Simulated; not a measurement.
Consider the formal exchange of groups at a Zn–N bond: `[NH2][ZnH]` + `C=C=CS` → `C=C=[CH][ZnH]` + `NS`.

Computed with an electronic-structure code on PBE0-D4/def2-TZVP structures; ΔE is electronic, products minus reactants. CCSD(T)/CBS adds triple-zeta CCSD(T) − MP2 to the extrapolated MP2 energy (def2 sets, frozen cores). This one scheme is used for every species. Functionals use def2-TZVPP. B3LYP here is the variant with VWN-RPA as its local correlation; programs differ in this. HSE06 is defined as in plane-wave codes. Scalar relativity is left out up to krypton. One conformer a species, not always the lowest.

| level | ΔE (kJ/mol) | difference from CCSD(T)/CBS |
| --- | --- | --- |
| LDA (SPW92) | 67.4 | 0.5 |
| PBE-D4 | 62.6 | -4.3 |
| revPBE-D4 | 60.9 | -6.0 |
| BLYP-D4 | 63.9 | -3.0 |
| r2SCAN-D4 | 64.6 | -2.3 |
| B97M-V | 63.3 | -3.6 |
| PBE0-D4 | 59.5 | -7.4 |
| B3LYP-D4 | 61.6 | -5.3 |
| r2SCANh-D4 | 63.2 | -3.7 |
| r2SCAN0-D4 | 61.4 | -5.5 |
| HSE06-D4 | 59.4 | -7.5 |
| BHLYP-D4 | 58.7 | -8.2 |
| CAM-B3LYP-D4 | 62.1 | -4.8 |
| ωB97X-V | 59.4 | -7.5 |
| PBE-QIDH | 61.7 | -5.2 |
| PBE | 62.1 | -4.8 |
| revPBE | 60.0 | -6.9 |
| BLYP | 62.9 | -4.0 |
| r2SCAN | 64.4 | -2.5 |
| PBE0 | 59.1 | -7.8 |
| B3LYP | 60.9 | -6.0 |
| r2SCANh | 63.1 | -3.8 |
| r2SCAN0 | 61.2 | -5.7 |
| HSE06 | 59.0 | -7.9 |
| BHLYP | 58.3 | -8.6 |
| CAM-B3LYP | 61.7 | -5.2 |
| LC-ωPBE | 60.7 | -6.2 |
| RPA@PBE/def2-TZVPP | 58.0 | -8.9 |
| HF/def2-SVP | 48.4 | -18.5 |
| MP2/def2-SVP | 61.8 | -5.1 |
| CCSD/def2-SVP | 58.4 | -8.5 |
| CCSD(T)/def2-SVP | 58.6 | -8.3 |
| HF/def2-TZVPP | 52.4 | -14.5 |
| SCS-MP2/def2-TZVPP | 66.1 | -0.8 |
| CCSD/def2-TZVPP | 62.8 | -4.1 |
| CCSD(T)/def2-TZVPP | 64.1 | -2.8 |
| HF/def2-QZVPP | 53.3 | -13.6 |
| MP2/def2-QZVPP | 70.5 | 3.6 |
| HF/CBS(def2) | 53.5 | -13.4 |
| CCSD/CBS(def2) | 65.6 | -1.3 |
| CCSD(T)/CBS | 66.9 | 0 |

Task: What do rigid-rotor, harmonic-oscillator terms from PBE0-D4/def2-TZVP frequencies (298.15 K, 1 bar) make of the CCSD(T)/CBS value? (An estimate is asked.)

Result: Computed: ΔZPE = +2.8 kJ/mol, ΔH = +68.9 kJ/mol, ΔS = 0 J/(mol·K), ΔG = +69.1 kJ/mol.

Largest T1 diagnostic among the species: 0.016.

From r2SCAN to r2SCAN0 (25 % exact exchange), in def2-TZVPP and without D4, ΔE moves by −3.2 kJ/mol. In def2-TZVPP, CCSD(T) changes the Hartree–Fock value by +11.7 kJ/mol (the triples alone add +1.3 kJ/mol) and MP2 changes it by +16.2 kJ/mol. At CCSD(T), def2-SVP lies −8.3 kJ/mol from the extrapolated value and def2-TZVPP −2.8 kJ/mol.

CCSD(T)/CBS has its own doubt, a few kJ/mol, so smaller differences from it don't rank the levels.

Wall-clock times of runs on species here (5 to 8 atoms): CCSD(T)/def2-SVP single point (2 runs), 0.45 to 1.8 s each on 2 threads; PBE0-D4/def2-TZVPP single point (4 runs), 0.65 to 3.7 s each on 2 threads; LC-wPBE/def2-TZVPP single point (4 runs), 0.75 to 3 s each on 2 threads; r2SCAN-D4/def2-TZVPP single point (4 runs), 1.3 to 5.5 s each on 2 threads; CCSD(T)/def2-QZVPP single point, 5.5 s on one NVIDIA H100 GPU, with 2 threads; PBE0-D4/def2-TZVP vibrational analysis (4 runs), 9 s to 2.4 min each on 2 threads. They ran on various AMD EPYC and Arm Neoverse processors (where recorded). Some hosts and some GPUs were shared, and the program was a development build.
